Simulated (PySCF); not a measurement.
Question: Write a Z-matrix for Si(SMe)2Cl2 (`CS[Si](Cl)(Cl)SC`) as optimised with PBE0-D3(BJ)/def2-SVP.

Answer: 
Z-matrix in Å and degrees, rows numbered from 1:
```
Si
S   1  2.1091
C   2  1.8243  1   99.26
H   3  1.0983  2  110.76  1   -62.99
H   3  1.0976  2  106.15  1   178.28
H   3  1.0985  2  110.83  1    59.68
S   1  2.1085  2  106.82  3   178.25
C   7  1.8245  1   98.96  2  -179.16
H   8  1.0982  7  110.79  1   -60.78
H   8  1.0978  7  106.15  1  -179.47
H   8  1.0983  7  110.69  1    61.92
Cl  1  2.0701  2  111.67  3    56.62
Cl  1  2.0715  2  111.68  3   -59.48
```

Si1 (silicon bonded to 2 Cl and 2 S) is distorted tetrahedral (angles from 104.1° to 111.7°). Of the pairs four or more bonds apart, H11···Cl12 is among the closest relative to their van der Waals radii: 3.06 Å, 104 % of the sum of Bondi's values.

Method used: PBE0-D3(BJ)/def2-SVP geometry optimisation, gas phase in PySCF.

Point group: near C2v, missed by 0.12 Å at most; the miss may be what the optimiser left on a soft mode (Cs holds within 0.08 Å). PBE0-D3(BJ)/def2-SVP frequencies: not computed here. One conformer, not necessarily the lowest (S7–Si1–S2–C3 178°, S2–Si1–S7–C8 -179°).

Timing: the PBE0-D3(BJ)/def2-SVP geometry optimisation behind this (13 atoms in its input) took 57 s of wall time on one thread of Arm Neoverse V1, with a peak memory of 0.6 GiB. The host was shared with other jobs.
